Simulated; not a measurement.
All-electron atom: Np3+ in [Xe] 4f14 5d10 5f4 6s1.5 6p6 6d0.5 (fractional occupations, a model configuration). All-electron calculation, Dirac Kohn-Sham, B86b exchange with PBE correlation, spin-unpolarised, spherical densities, point nucleus; open shells fill j = l - 1/2 first. Program: a radial shooting solver on a logarithmic mesh with Libxc functionals.

Spin-orbit splittings of the eigenvalues, e(l+1/2) - e(l-1/2), with zeta = 2 splitting/(2l+1) and mean radii in bohr:

| shell | occ. | splitting (eV) | zeta (eV) | <r> j=l-1/2 | <r> j=l+1/2 |
|---|---|---|---|---|---|
| 2p | 6 | 4043 | 2695 | 0.04493 | 0.05531 |
| 3p | 6 | 934.3 | 622.8 | 0.1359 | 0.1545 |
| 3d | 10 | 188.3 | 75.30 | 0.1332 | 0.1387 |
| 4p | 6 | 244.9 | 163.3 | 0.3125 | 0.3493 |
| 4d | 10 | 44.85 | 17.94 | 0.3456 | 0.3566 |
| 4f | 14 | 11.80 | 3.371 | 0.3448 | 0.3502 |
| 5p | 6 | 58.67 | 39.11 | 0.6791 | 0.7581 |
| 5d | 10 | 8.729 | 3.492 | 0.8464 | 0.8742 |
| 5f | 4 | 1.022 | 0.2920 | 1.320 | 1.352 |
| 6p | 6 | 10.03 | 6.685 | 1.585 | 1.798 |
| 6d | 0.5 | 0.9022 | 0.3609 | 2.430 | 2.514 |

Time and hardware: the run behind this took 0.25 s on one thread (processor not recorded).
